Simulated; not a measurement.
Reactions of H2MoO2S2, SMILES `[OH][Mo]([OH])(=[S])=[S]`.

Calculated with an electronic-structure code (gas phase, PBE0-D4/def2-TZVP geometries, no zero-point term in ΔE). CCSD(T)/CBS is the MP2 limit (def2-TZVPP, def2-QZVPP) plus CCSD(T) − MP2 in def2-TZVPP, frozen cores. This one scheme is used for every species. def2 core potentials past Kr. For Mo outer-core shells are correlated without core-valence functions, which leaves a few kJ/mol of doubt a bond. Each species was taken in one conformer, which may not be the lowest.

Problem. Order these by ΔE at CCSD(T)/CBS, lowest first. (An estimate is asked.)
A. `[OH][Mo]([OH])(=[S])=[S]` + `CNC` → `C[N](C)[Mo]([OH])(=[S])=[S]` + H₂O
B. `[OH][Mo]([OH])(=[S])=[S]` + CH₄ → `[CH3][Mo]([OH])(=[S])=[S]` + H₂O
C. `[OH][Mo]([OH])(=[S])=[S]` + HCl → `[OH][Mo](=[S])(=[S])[Cl]` + H₂O
D. `[OH][Mo]([OH])(=[S])=[S]` + NH₃ → `[NH2][Mo]([OH])(=[S])=[S]` + H₂O

Solution. C (-10.5 kcal/mol), A (-3.5 kcal/mol), D (+3.7 kcal/mol), B (+21.2 kcal/mol).

Largest T1 diagnostic: 0.025, for `[CH3][Mo]([OH])(=[S])=[S]`, so its coupled-cluster energy is less sure.

Wall-clock times of runs on species here: PBE0-D4/def2-TZVP vibrational analysis (10 runs), 0.8 s to 4 min each. They ran on 2 to 4 threads of various AMD EPYC and Arm Neoverse processors (where recorded), plus one NVIDIA H100 GPU for one of the runs. Some shared hosts and GPUs; development build.
